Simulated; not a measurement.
A set of 12 reactions (substitution), with CCSD(T)/CBS values in kJ/mol:

```csv
reaction,ΔE
`N=C[SiH3]` + `CNC=O` → `CN(C=N)C=O` + SiH₄,-16.7
`[CH3][K]` + `N=S=O` → `CN=S=O` + `[KH]`,21.4
`CCCO[SiH3]` + CH₃NH₂ → `CCCNC` + `O[SiH3]`,-19.8
`C=CCC(F)Cl` + `O[Si](O)(O)O` → `C=CO[Si](O)(O)O` + `CC(F)Cl`,36.7
`CBCC#CC` + H–F → `CC#CCF` + `BC`,110.4
`CCCO[SiH3]` + `O[SiH2][SiH](O)F` → `CO[SiH2][SiH](O)F` + `CCO[SiH3]`,57.0
`BCC=C=NC` + `N=C[SeH]` → `BC/N=C/[SeH]` + `C=C=NC`,15.3
`FCCCS` + H–F → `FCCF` + CH₃SH,59.3
`O[C@H](S)[C@@H]1CO1` + H–F → `FC1CO1` + `OCS`,60.2
`N[CH]([SiH3])[GeH3]` + H–F → `N[CH](F)[GeH3]` + SiH₄,52.0
`CB(C)N[SiH3]` + `CC(C)N` → `CNC(C)C` + `CBN[SiH3]`,77.8
`N=C[SiH3]` + `[SiH3][TeH]` → `N=C[Te][SiH3]` + SiH₄,3.3
```

Computed with an electronic-structure code on PBE0-D4/def2-TZVP structures; ΔE is electronic, products minus reactants. CBS: MP2 limit from def2 TZ/QZ plus the TZ coupled-cluster correction, frozen cores. This one scheme is used for every species. Functionals use def2-TZVPP. def2 core potentials past Kr. For Ge, K, Se, Te outer-core shells are correlated without core-valence functions, which leaves a few kJ/mol of doubt a bond. Scalar relativity is left out up to krypton. Each species was taken in one conformer, which may not be the lowest.

Problem. Give the mean, mean absolute and largest difference (level minus CCSD(T)/CBS, kJ/mol) for: PBE-D4, r2SCAN-D4, PBE0-D4, ωB97X-V, ωB97M-V, HF/def2-TZVPP, MP2/def2-TZVPP, SCS-MP2/def2-TZVPP, CCSD/def2-TZVPP, CCSD(T)/def2-TZVPP, MP2/def2-QZVPP, SCS-MP2/def2-QZVPP, MP2/CBS(def2), CCSD/CBS(def2). (An estimate is asked.)

Solution. The calculation gave: 
| level | mean | mean absolute | largest |
| --- | --- | --- | --- |
| PBE-D4 | -8.2 | 8.4 | -18.9 |
| r2SCAN-D4 | -8.7 | 9.4 | -22.1 |
| PBE0-D4 | -5.9 | 6.0 | -12.7 |
| ωB97X-V | -8.8 | 10.4 | -22.4 |
| ωB97M-V | -5.6 | 7.0 | -16.6 |
| HF/def2-TZVPP | -14.8 | 21.4 | -46.9 |
| MP2/def2-TZVPP | 1.6 | 5.3 | 10.5 |
| SCS-MP2/def2-TZVPP | -3.0 | 3.2 | -6.7 |
| CCSD/def2-TZVPP | -3.4 | 4.9 | -10.7 |
| CCSD(T)/def2-TZVPP | -2.7 | 2.9 | -7.2 |
| MP2/def2-QZVPP | 3.2 | 6.3 | 13.5 |
| SCS-MP2/def2-QZVPP | -1.4 | 1.7 | -3.7 |
| MP2/CBS(def2) | 4.4 | 7.2 | 15.5 |
| CCSD/CBS(def2) | -0.6 | 2.6 | 6.6 |

The largest T1 diagnostic in the set is 0.020, for `N=S=O` (customary mark 0.02).

CCSD(T)/CBS is a level of theory with its own doubt, and the functionals carry their triple-zeta basis error, so these figures describe this set and don't rank the functionals.

Wall-clock times of runs on species here (2 to 16 atoms): PBE-D4/def2-TZVPP single point (41 runs), 0.2 to 4.8 s each on 2 to 4 threads, plus one NVIDIA H100 GPU for 2 of the runs; B97M-V/def2-TZVPP single point (30 runs), 0.45 to 13 s each on 2 to 4 threads; MP2/def2-QZVPP single point (32 runs), 4.3 to 76 s each on 2 to 4 threads, plus one NVIDIA H100 GPU for 2 of the runs; PBE0-D4/def2-TZVP vibrational analysis (30 runs), 1.2 s to 4.8 min each on 2 to 4 threads. They ran on various AMD EPYC, Arm Neoverse and Intel Xeon processors (where recorded). Some hosts and some GPUs were shared, so the times are rough. The program was a development build.
